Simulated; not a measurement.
Q: These are the eigenvalues of the occupied orbitals of an atom or ion with whole-number occupations (eV). All-electron calculation, Dirac Kohn-Sham, PBEsol, spin-unpolarised, spherical densities, finite nucleus; Fermi nuclear charge, rms radius of each element as measured or else 0.836 A^(1/3) + 0.57 fm. Program: a radial shooting solver on a logarithmic mesh with Libxc functionals.

| orbital | eigenvalue |
|---|---|
| 1s1/2 | -173462.3 |
| 2s1/2 | -34654.08 |
| 2p1/2 | -33708.31 |
| 2p3/2 | -24880.98 |
| 3s1/2 | -9212.262 |
| 3p1/2 | -8754.513 |
| 3p3/2 | -6638.490 |
| 3d3/2 | -5918.999 |
| 3d5/2 | -5540.790 |
| 4s1/2 | -2599.338 |
| 4p1/2 | -2378.353 |
| 4p3/2 | -1784.522 |
| 4d3/2 | -1438.743 |
| 4d5/2 | -1339.155 |
| 4f5/2 | -884.1597 |
| 4f7/2 | -855.3241 |
| 5s1/2 | -675.1668 |
| 5p1/2 | -578.6603 |
| 5p3/2 | -413.7468 |
| 5d3/2 | -272.8783 |
| 5d5/2 | -249.0778 |
| 6s1/2 | -145.5896 |
| 6p1/2 | -113.0221 |
| 5f5/2 | -86.6454 |
| 5f7/2 | -82.1384 |
| 6p3/2 | -81.9747 |
| 6d3/2 | -45.2042 |

Which element is it, and in what charge state? The configuration may be excited. Open shells, if any, fill j = l - 1/2 first.

A: Z = 108, hassium, charge +4: Hs4+ in [Rn] 5f14 6d4. The list shows which subshells hold electrons but not how many an open one holds; the 1s level, -6374.6 hartree, gives Z - s = 112.9 by -(Z - s)^2/2, which with screening and relativity narrows Z to a few neighbours, and the depths of the outer levels then fix element, charge and occupations together.

The calculation behind this took 0.17 s (wall time) on one thread (processor not recorded).
